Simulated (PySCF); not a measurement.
**Rn (radon, neutral) across methods**

[Xe] 4f14 5d10 6s1 6p6 7p1, high-spin 3P determinant (an excited configuration). All numbers are calculated (PySCF 2.14, a scalar-relativistic core potential, in aug-cc-pV5Z-PP with ECP60MDF (8s8p6d4f3g2h, 139 functions)).

```json
{"method": "PBE0", "E (hartree)": "-287.8073", "mean ε 6p α (eV)": "-14.459", "mean ε 6p β (eV)": "-13.353", "mean ε 7p α (eV)": "-1.662", "Σ⟨r²⟩ (bohr²)": "121.2", "⟨S²⟩": "2.003"}
{"method": "UHF", "E (hartree)": "-286.59484", "mean ε 6p α (eV)": "-17.826", "mean ε 6p β (eV)": "-14.993", "mean ε 7p α (eV)": "-2.141", "Σ⟨r²⟩ (bohr²)": "125.0", "⟨S²⟩": "2.015"}
{"method": "LDA", "E (hartree)": "-287.4831", "mean ε 6p α (eV)": "-13.134", "mean ε 6p β (eV)": "-12.588", "mean ε 7p α (eV)": "-1.350", "Σ⟨r²⟩ (bohr²)": "119.1", "⟨S²⟩": "2.001"}
{"method": "r2SCAN", "E (hartree)": "-287.9262", "mean ε 6p α (eV)": "-13.524", "mean ε 6p β (eV)": "-12.645", "mean ε 7p α (eV)": "-1.349", "Σ⟨r²⟩ (bohr²)": "120.5", "⟨S²⟩": "2.005"}
```

Task: Estimate the same row for PBE.

Result: E (hartree) = -287.8403; mean ε 6p α (eV) = -13.029; mean ε 6p β (eV) = -12.401; mean ε 7p α (eV) = -1.406; Σ⟨r²⟩ (bohr²) = 120.4; ⟨S²⟩ = 2.001.

Energies and moments cover only the electrons outside the core potential. Spin-orbit coupling, absent here, splits the open shell strongly. The outer electron is Rydberg-like, and this basis confines it to a smaller radius and binds it less than a complete one would.
